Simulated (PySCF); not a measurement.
# Core-level binding energies of `CC(C)c1ccsn1`

Compound: C6H9NS.
Cartesian coordinates in Å at the PBE0-D3(BJ)/def2-SVP level; atoms count from 1:
```
atom  x, y, z in Å
C1    -1.546   -0.931    0.804
C2    -0.774   -0.230   -0.312
C3    -1.207    1.227   -0.468
C4     0.713   -0.337   -0.097
C5     1.420    0.211    1.020
C6     2.759   -0.059    0.921
S7     3.043   -0.949   -0.510
N8     1.454   -0.974   -0.978
H9    -2.628   -0.906    0.601
H10   -1.380   -0.439    1.776
H11   -1.241   -1.983    0.902
H12   -0.970   -0.758   -1.259
H13   -0.657    1.722   -1.283
H14   -1.027    1.799    0.456
H15   -2.283    1.290   -0.694
H16    0.962    0.767    1.839
H17    3.558    0.220    1.609
```

Method: delta-SCF UKS SCAN, pcX-2 on the ionised atom, pcseg-1 elsewhere, spin-free X2C (PySCF). Each binding energy is the total energy of the core-ionised species, with the hole localised on one atom, minus that of the ground state; both are solved self-consistently, so orbital relaxation is included.

Q: List the computed XPS lines with their assignment.

A: 
| atom(s) | environment | level | binding energy (eV) | above the level's lowest (eV) | count |
| --- | --- | --- | --- | --- | --- |
| S7 | ring sulfur | S 1s | 2478.23 | 0.00 | 1 |
| N8 | pyridine-type nitrogen | N 1s | 404.56 | 0.00 | 1 |
| C4 | substituted aromatic carbon | C 1s | 291.20 | +0.74 | 1 |
| C6 | aromatic CH next to a ring sulfur | C 1s | 291.01 | +0.55 | 1 |
| C2 | benzylic-type carbon | C 1s | 290.74 | +0.28 | 1 |
| C1/C3 | methyl carbon | C 1s | 290.54 | +0.08 | 2 |
| C5 | aromatic CH carbon | C 1s | 290.46 | 0.00 | 1 |

Lowest listed C 1s: C5, bonded to 2 C (aromatic in the SMILES) and H. Highest, 0.74 eV above it: C4, bonded to N (aromatic in the SMILES), C (aromatic in the SMILES) and C.

Q: Which photon energy gives electrons from N 1s of N8 a kinetic energy of 100 eV, and what is their de Broglie wavelength?

A: hν = 404.56 + 100 = 504.56 eV, recoil neglected; λ = 12.264 Å/√(E/eV) = 1.23 Å.

Atoms equivalent by their bonding share one computed value, that of the first of them. Not every level is listed. Isolated species at its PBE0-D3(BJ)/def2-SVP geometry (one conformer only).

Cost: the PySCF run behind this (17 atoms in its input) needed 93 s (wall time) on one thread (processor not recorded).
